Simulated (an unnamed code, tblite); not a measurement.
Forces on [W(SiF3)(CO)5]- (SiWC₅O₅F₃⁻) at its r2SCAN-D4/def2-SVP geometry. Charge -1, multiplicity 1.

In the def2 sets W takes a core potential; there is no spin–orbit coupling. The xTB rows come from tblite.

GFN2-xTB (tblite), largest force 1.44 eV/Å:

```xyz
15
positions Å, forces eV/Å
W    -0.590   -0.109   -0.039    1.413    0.244    0.090
Si    1.934    0.348    0.141   -1.216   -0.219   -0.081
F     2.544    1.507   -0.855    0.285   -0.316    0.388
F     2.956   -0.902   -0.174    0.147    0.533    0.137
F     2.507    0.853    1.598    0.303   -0.074   -0.476
C    -2.578   -0.454   -0.199   -0.091   -0.022    0.004
O    -3.722   -0.649   -0.295    0.829    0.143    0.066
C    -0.086   -2.099   -0.132   -0.467    0.194   -0.016
O     0.241   -3.209   -0.180   -0.133    0.730    0.038
C    -0.807    1.929    0.077   -0.367   -0.300   -0.030
O    -0.888    3.083    0.149    0.139   -0.760   -0.043
C    -0.305    0.049   -2.067   -0.435   -0.096    0.197
O    -0.101    0.143   -3.204   -0.050   -0.049    0.767
C    -0.579   -0.218    2.012   -0.407   -0.054   -0.293
O    -0.528   -0.271    3.168    0.049    0.045   -0.747
```

PBE-D4/def2-TZVPD (unnamed code), largest force 0.60 eV/Å:

```
W 0.042 -0.002 -0.012
Si 0.212 0.051 0.011
F -0.058 -0.090 0.077
F -0.089 0.086 0.012
F -0.058 -0.028 -0.105
C 0.528 0.092 0.048
O -0.480 -0.085 -0.039
C -0.173 0.569 0.030
O 0.111 -0.437 -0.022
C 0.061 -0.594 -0.013
O -0.048 0.455 0.019
C -0.089 -0.061 0.587
O 0.063 0.039 -0.452
C -0.028 0.028 -0.591
O 0.004 -0.025 0.449
```

r2SCAN-D4/def2-TZVPD (unnamed code), largest force 0.86 eV/Å:

```
W 0.097 0.010 -0.010
Si 0.845 0.168 0.055
F -0.256 -0.519 0.452
F -0.442 0.560 0.132
F -0.242 -0.212 -0.649
C -0.325 -0.052 -0.023
O 0.442 0.072 0.038
C 0.075 -0.287 -0.008
O -0.152 0.486 0.018
C -0.005 0.285 0.040
O 0.023 -0.495 -0.040
C 0.062 0.012 -0.281
O -0.099 -0.037 0.486
C 0.007 -0.011 0.298
O -0.031 0.020 -0.508
```

Wall-clock times with 15 atoms in the input: PBE-D4/def2-TZVPD single point in the unnamed code, 50 s on 4 threads; r2SCAN-D4/def2-TZVPD single point in the unnamed code, 78 s on 4 threads. They ran on Intel Xeon at 2.5 GHz. Each time covers all that its run computed. The hosts were shared, and the unnamed code was a development build.
